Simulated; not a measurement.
Starting geometry of a relaxation: WH3F3, start shape: octahedral, trans F/F, F/H, H/H.

```xyz
7

W      0.0393     0.0000     0.0000
H      0.0393     0.0000     2.0409
H      0.0393     0.0000    -2.0409
H      2.0802     0.0000     0.0000
F      0.0393     2.3158     0.0000
F     -2.2766     0.0000     0.0000
F      0.0393    -2.3158     0.0000
```
Charge 0, spin multiplicity 1.

Calculation: PBE0/def2-TZVP with def2 ECPs, restricted as run.

After 12 energy evaluations the energy has fallen by 231.6 kcal/mol and the intended bonds are there, in a shape that is six-coordinate with largest angles of 180° and 177°, trans F/F, F/H. The end point (C2v): first-order saddle, 100i cm⁻¹. The lowest imaginary mode moves mainly H2, H3, H4. The symmetry of the start probably held the run here.
Pushed off the saddle, the structure relaxes by a further 0.59 kcal/mol and now the bonds are those of the previous point, in a shape that is six-coordinate with largest angles of 165° and 162°, trans F/F, F/H (now against before: sorted bond angles differing by up to 26°). The end point (Cs): minimum.

Final geometry:
```xyz
7

W     -0.2315     0.0000    -0.0022
H      0.3567     0.0000     1.5569
H      1.0011     0.0000    -1.1680
H      1.4842     0.0000     0.1442
F     -0.2490     1.7967    -0.2908
F     -2.1124     0.0000     0.3315
F     -0.2490    -1.7967    -0.2908
```

Spin–orbit coupling is left out, which matters for heavy atoms. Bonds are judged by distance (1.2 times the sum of covalent radii, 1.32 for bridging hydrogen, 1.5 where pieces are held stiffly; atoms across a flat four-ring of two O, N, S or halogen bridges, and doubly bridged s-block atoms, are not joined).
